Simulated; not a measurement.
Species: the strontium ion Sr3+. Configuration: [Ar] 3d9 4s2 4p6 (not the ground configuration).

Method: non-relativistic Kohn-Sham, PBE, spin-polarised, spherical densities, point nucleus; open shells are filled with parallel spins first (spin-orbit coupling, left out, can overturn this in heavy ions); relativity is left out, which matters for an element this heavy; computed with a radial shooting solver on a logarithmic mesh with Libxc functionals.

Energy parts (hartree):
| part | energy |
|---|---|
| total | -3126.45455 |
| kinetic | 3124.87231 |
| electron-nucleus | -7400.15732 |
| Hartree | 1250.46356 |
| exchange-correlation | -101.63309 |

Orbitals (lengths in bohr, moments of r in powers of bohr; <r^-3> diverges for s and p1/2; r(max) is where P^2 peaks):
| orbital | occ. | eigenvalue (hartree) | r(max) | <r^-3> |
|---|---|---|---|---|
| 1s up | 1 | -575.5984 | 0.02656 | - |
| 1s down | 1 | -575.5981 | 0.02656 | - |
| 2s up | 1 | -78.54022 | 0.1493 | - |
| 2s down | 1 | -78.48990 | 0.1493 | - |
| 2p up | 3 | -71.72011 | 0.1179 | 1659 |
| 2p down | 3 | -71.68344 | 0.1178 | 1660 |
| 3s up | 1 | -13.51845 | 0.4439 | - |
| 3s down | 1 | -13.45332 | 0.4441 | - |
| 3p up | 3 | -11.02620 | 0.4325 | 261.2 |
| 3p down | 3 | -10.96012 | 0.4328 | 260.2 |
| 3d up | 5 | -6.53654 | 0.3716 | 36.72 |
| 3d down | 4 | -6.46422 | 0.3722 | 36.57 |
| 4s up | 1 | -2.60576 | 1.173 | - |
| 4s down | 1 | -2.59700 | 1.176 | - |
| 4p up | 3 | -1.94239 | 1.267 | 34.62 |
| 4p down | 3 | -1.93563 | 1.270 | 34.32 |

The highest occupied level is 4p down at -52.671 eV. Virial ratio -V/T = 2.00051. The spin density at the nucleus is -0.132 e/bohr^3 (1s -0.046, 2s -1.337, 3s 0.884, 4s 0.367). The electron density at the nucleus is 3.808e+04 e/bohr^3.

The calculation behind this needed 0.19 s on one thread (processor not recorded).
